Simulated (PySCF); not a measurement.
# Ions at one geometry of [Pb(CN)3]+

PySCF 2.14.0, RKS PBE0, Pb def2-SVP with ECP60, C def2-SVP, N def2-SVP; non-relativistic Hamiltonian with scalar-relativistic core potentials where named; density fitting; no spin-orbit coupling; singlets restricted, open shells unrestricted. The geometry is relaxed for charge +1, singlet, vacuum:

```xyz
7

Pb    0.0000    0.0000    0.0000
C     2.1076    0.0000    0.0000
N     3.2690    0.0000    0.0000
C    -1.0538    1.8252    0.0000
N    -1.6345    2.8311    0.0000
C    -1.0538   -1.8252    0.0000
N    -1.6345   -2.8310    0.0000
```

Energies count from the relaxed state; an electron taken off or put on is at rest in vacuum. Charges and spins are Mulliken's.

```tsv
state	energy (eV)	spin squared	charge on Pb1 (e)	spin on Pb1 (e)	dipole about the centre of mass (D)
charge +1, singlet, vacuum	0.00	0.00	1.19	0.00	0.00
charge +2, doublet, vacuum	17.68	0.78	1.33	-0.01	1.14
```

**Question.** What does the state charge 0, doublet, vacuum give?

**Answer.** energy (eV) -8.57, spin squared 0.76, charge on Pb1 (e) 0.65, spin on Pb1 (e) 0.89, dipole about the centre of mass (D) 0.00.

With an electron taken off (doublet) the charges change, summed by element, by Pb +0.14 e, C +0.37 e, N +0.49 e. The vertical ionisation energy is 17.68 eV, against −ε(HOMO) = 15.84 eV of the relaxed state. The level lies 1.8 eV too high, as is usual for semilocal functionals and global hybrids, which keep a self-interaction error.

With an electron put on (doublet) the charges change, summed by element, by Pb -0.54 e, C -0.02 e, N -0.44 e. The vertical electron affinity is 8.57 eV, against −ε(LUMO) = 10.38 eV of the relaxed state.

Open shells may have lower solutions than those found.

Time and hardware: 4 timed runs behind this (inputs of 7 atoms) needed 6.4 to 28 s of wall time each, on 2 threads of Arm Neoverse N1. The hosts were shared, so the times are rough.
